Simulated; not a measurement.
Reaction (formal exchange of groups at a B–N bond): `OB[NH][GaH2]` + `CBr` → `OBCBr` + `[NH2][GaH2]`

Calculated with an electronic-structure code (gas phase, PBE0-D4/def2-TZVP geometries, no zero-point term in ΔE). CBS: MP2 limit from def2 TZ/QZ plus the TZ coupled-cluster correction, frozen cores. DFT in def2-TZVPP. B3LYP here is the variant with VWN-RPA as its local correlation; programs differ in this. HSE06 is defined as in plane-wave codes. For Br, Ga outer-core shells are correlated without core-valence functions, which leaves a few kJ/mol of doubt a bond. Scalar relativity is left out up to krypton. One conformer a species, not always the lowest. Close contacts that the SMILES don't draw, and that count in the energies: Ga···O 2.21 Å in `OB[NH][GaH2]`.

`OB[NH][GaH2]`:

Cartesian coordinates in Å:
```
O -0.029 -0.971 -0.753
B 0.203 -0.941 0.648
N 0.140 0.372 1.053
Ga -0.227 1.229 -0.621
H -0.026 -1.802 -1.227
H 0.406 -1.950 1.258
H 0.265 0.699 1.993
H 0.995 1.818 -1.404
H -1.726 1.546 -0.947
```

`CBr`:

Z-matrix (Å, degrees):
```
C
Br 1 1.933
H 1 1.086 2 108.0
H 1 1.086 2 108.0 3 -120.0
H 1 1.086 2 108.0 3 120.0
```

`OBCBr`:

```xyz
8

O    -1.308   -0.560    0.802
B    -0.248   -0.573   -0.035
C     0.783    0.604    0.070
Br    0.324    1.667   -1.512
H    -1.925   -1.279    0.647
H    -0.111   -1.446   -0.848
H     1.828    0.327   -0.055
H     0.657    1.259    0.929
```

`[NH2][GaH2]`:

```xyz
6

N    -0.834    0.196   -0.417
Ga    0.753   -0.177    0.377
H    -1.626    0.589    0.063
H    -1.028    0.035   -1.391
H     0.867    0.141    1.901
H     1.867   -0.784   -0.532
```

```tsv
level	ΔE (kJ/mol)	difference from CCSD(T)/CBS
PBE-D4	82.2	-7.0
revPBE-D4	80.6	-8.6
BLYP-D4	81.0	-8.2
r2SCAN-D4	91.6	2.4
PBE0-D4	89.5	0.3
B3LYP-D4	87.6	-1.6
r2SCANh-D4	93.3	4.1
r2SCAN0-D4	95.8	6.6
HSE06-D4	89.3	0.1
BHLYP-D4	95.8	6.6
ωB97X-V	92.0	2.8
ωB97M-V	93.2	4.0
B2PLYP	89.7	0.5
PBE-QIDH	95.5	6.3
PBE	80.9	-8.3
revPBE	76.3	-12.9
BLYP	78.1	-11.1
r2SCAN	91.4	2.2
PBE0	88.5	-0.7
B3LYP	85.5	-3.7
r2SCANh	93.1	3.9
r2SCAN0	95.5	6.3
BHLYP	93.8	4.6
CAM-B3LYP	91.3	2.1
LC-ωPBE	92.8	3.6
RPA@PBE/def2-TZVPP	91.8	2.6
HF/def2-SVP	105.6	16.4
CCSD/def2-SVP	100.0	10.8
CCSD(T)/def2-SVP	99.5	10.3
HF/def2-TZVPP	97.1	7.9
MP2/def2-TZVPP	95.3	6.1
SCS-MP2/def2-TZVPP	95.2	6.0
CCSD/def2-TZVPP	94.5	5.3
CCSD(T)/def2-TZVPP	94.3	5.1
HF/def2-QZVPP	96.4	7.2
MP2/def2-QZVPP	92.1	2.9
SCS-MP2/def2-QZVPP	92.3	3.1
HF/CBS(def2)	96.4	7.2
MP2/CBS(def2)	90.2	1.0
CCSD/CBS(def2)	89.5	0.3
CCSD(T)/CBS	89.2	0
```

Largest T1 diagnostic among the species: 0.014.

At CCSD(T), def2-SVP lies +10.3 kJ/mol from the extrapolated value and def2-TZVPP +5.1 kJ/mol. From BLYP to BHLYP (50 % exact exchange), in def2-TZVPP and without D4, ΔE moves by +15.7 kJ/mol. Leaving LDA and LC-ωPBE aside and taking each functional with its dispersion term where it has one, the values spread over 15.1 kJ/mol, from revPBE-D4 to r2SCAN0-D4. LDA lies +11.6 kJ/mol from PBE without D4.

CCSD(T)/CBS has its own doubt, a few kJ/mol and more with outer-core shells, so smaller differences from it don't rank the levels.

Wall-clock times of runs on species here (5 to 9 atoms): revPBE-D4/def2-TZVPP single point (4 runs), 0.35 to 2.8 s each; PBE0-D4/def2-TZVPP single point (4 runs), 0.45 to 4 s each; CCSD(T)/def2-SVP single point (4 runs), 0.5 to 6.5 s each; r2SCANh-D4/def2-TZVPP single point (4 runs), 0.7 to 7.5 s each; PBE0-D4/def2-TZVP relaxation (4 runs), 2.3 to 38 s each; PBE0-D4/def2-TZVP vibrational analysis (4 runs), 11 s to 2.4 min each. They ran on 2 to 4 threads of various AMD EPYC and Arm Neoverse processors (where recorded). Some hosts were shared with other jobs. The program was a development build.
